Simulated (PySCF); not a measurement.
**Identify the compound**

An unknown has the formula C$_{7}$H$_{10}$. Its calculated NMR data are:

1H NMR (600 MHz, computed): δ 7.03 (m, 1H), 6.26 (m, 1H), 5.91 (m, 1H), 5.59 (m, 1H), 5.54 (m, 1H), 5.48 (m, 1H), 5.42 (m, 1H), 5.29 (m, 1H), 3.09 (m, 2H).

13C{1H} NMR (computed): δ 145.7 (CH), 139.3 (CH), 139.3 (CH), 137.3 (CH), 125.1 (CH2), 122.1 (CH2), 39.5 (CH2).

In vacuum, single conformer, non-relativistic, one averaged value for each set of equivalent atoms. Geometry from GFN2-xTB; PBE0/pcSseg-1 with gauge-including orbitals; PySCF.

Scale: 1H (31.72 ppm), 13C (186.93 ppm) vs TMS (reference shieldings calculated alike).

Which candidate is it?
A. C=C/C=C\CC=C
B. C=CC(C=C)C=C
C. C#C[C@@H](C)C(=C)C

## Answers

A. 

1. The formula gives 3 degrees of unsaturation (no ring in the answer).
2. 7 carbon signals for 7 carbons: no two carbons are equivalent.
3. Carbon types of the structure: 4 × CH, 3 × CH2, which accounts for all hydrogens.
4. δC 145.7, 139.3, 139.3, 137.3: alkene CH; an sp2 carbon of a C=C bond.
5. δC 125.1, 122.1: terminal =CH2 carbon; as expected for a trigonal carbon in a double bond.
6. δC 39.5: allylic sp3 CH2; saturated and bonded to C and H only.
7. δH 7.03, 6.26, 5.91, 5.59: hydrogen on an alkene CH; attached to an sp2 carbon and in the plane of the double bond.
8. δH 5.54, 5.48, 5.42, 5.29: hydrogen on a terminal =CH2 carbon; a vinylic proton, deshielded by the sp2 carbon and the C=C anisotropy.

The others: C#C[C@@H](C)C(=C)C would give 6 signals for carbon-bound and other non-exchanging H, not 9; C=CC(C=C)C=C would give 3 carbon signals, not 7.

Shifts are as computed. Against solution values, carbons near 30 ppm lie about +3 ppm off and those near 130 ppm about +5 ppm. Of 1211 compounds with measured shifts, 218 miss one by over three times the rms of a fit or turn the order of signals round; such compounds aren't used in these exercises. Multiplicities follow the n + 1 count of equivalent neighbours, as no J values were calculated; m marks all less simple cases, F and P coupling included.

Cost: 3 timed runs behind this (PBE0/pcSseg-1 NMR shielding; inputs of 17 atoms) took 22 to 70 s of wall time each, on one thread (processor not recorded).
